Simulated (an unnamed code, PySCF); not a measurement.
Ga(F)2(OH)(NH3) (F2GaH4NO), SMILES N.[OH][Ga]([F])[F] (of its parts, which are bonded in the computed structure), neutral, multiplicity 1.

Geometry optimised at PBE0-D3(BJ)/def2-SVP. The structure was generated by enumeration; whether it is a known compound was not checked. The values are those of a single conformer.

Vertical ionisation energy (IE) and electron affinity (EA) in eV. Rows of orbital energies are one-electron estimates. Where ΔSCF, EOM or ADC give a negative EA the extra electron is unbound and the value depends on the basis.

| level | IE | EA |
|---|---|---|
| −ε(HOMO), −ε(LUMO), PBE0/def2-TZVP (PySCF) | … | … |
| −ε(HOMO), −ε(LUMO), PBE/def2-TZVP (PySCF) | 6.72 | 1.36 |
| ΔSCF, PBE0/def2-SVPD (unnamed code), final states of multiplicity 2 and 2 | 11.33 | -0.38 |
| ΔSCF, PBE/def2-SVPD (unnamed code), final states of multiplicity 2 and 2 | 10.83 | -0.17 |

Q: Complete the blanks. (Estimate from the structure and the level; the computed values follow.)

A: 
- −ε(HOMO), −ε(LUMO), PBE0/def2-TZVP (PySCF), IE: 8.51
- −ε(HOMO), −ε(LUMO), PBE0/def2-TZVP (PySCF), EA: 0.48

Q: What vertical singlet–triplet gap does ΔSCF give with PBE0/def2-SVPD (unnamed code) and with PBE/def2-SVPD (unnamed code)? (Estimate from the structure and the level; the computed values follow.)

A: 6.49 and 6.05 eV (triplet above singlet where positive).
